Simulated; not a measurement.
Sr12+, 26 electrons, occupied as [Ne] 3s1 3p6 3d9 (not the ground configuration). Calculated with a radial shooting solver on a logarithmic mesh with Libxc functionals: scalar-relativistic Kohn-Sham, PBEsol, spin-polarised, spherical densities, finite nucleus; open shells are filled with parallel spins first (spin-orbit coupling, left out, can overturn this in heavy ions); Fermi nuclear charge, rms radius 4.224 fm.

Radial electron density D(r) = 4 pi r^2 rho(r):

```
   r/bohr * D(r) (the largest magnitude, 56.7, reaches the edge; | marks zero)
 0.001475 |*
  0.00165 |*
 0.001845 | *
 0.002081 | *
 0.002327 |  *
 0.002603 |  *
 0.002911 |   *
 0.003256 |    *
 0.003642 |     *
 0.004074 |      *
 0.004557 |       *
 0.005138 |         *
 0.005747 |          *
 0.006428 |            *
  0.00719 |               *
 0.008042 |                 *
 0.008995 |                    *
  0.01006 |                       *
  0.01125 |                          *
  0.01269 |                              *
  0.01419 |                                 *
  0.01587 |                                    *
  0.01775 |                                       *
  0.01986 |                                         *
  0.02221 |                                           *
  0.02484 |                                            *
  0.02779 |                                             *
  0.03133 |                                            *
  0.03505 |                                           *
   0.0392 |                                          *
  0.04384 |                                        *
  0.04904 |                                      *
  0.05485 |                                     *
  0.06135 |                                      *
  0.06862 |                                       *
  0.07737 |                                          *
  0.08654 |                                              *
   0.0968 |                                                  *
   0.1083 |                                                     *
   0.1211 |                                                      *
   0.1355 |                                                     *
   0.1515 |                                                  *
   0.1695 |                                             *
   0.1911 |                                       *
   0.2137 |                                   *
    0.239 |                                *
   0.2674 |                               *
   0.2991 |                                *
   0.3345 |                                  *
   0.3741 |                                    *
   0.4185 |                                   *
   0.4718 |                                *
   0.5278 |                           *
   0.5903 |                     *
   0.6603 |              *
   0.7385 |         *
    0.826 |     *
   0.9239 |  *
    1.033 |*
    1.165 *
    1.303 *
    1.458 *
     1.63 *
```

D(r) has 3 maxima, at r = 0.0276, 0.123, 0.386 bohr, and minima at 0.0566, 0.261 bohr, inside which lie 2.06, 11.24 electrons.

Timing: the run behind this took 0.16 s of wall time on one thread (processor not recorded).
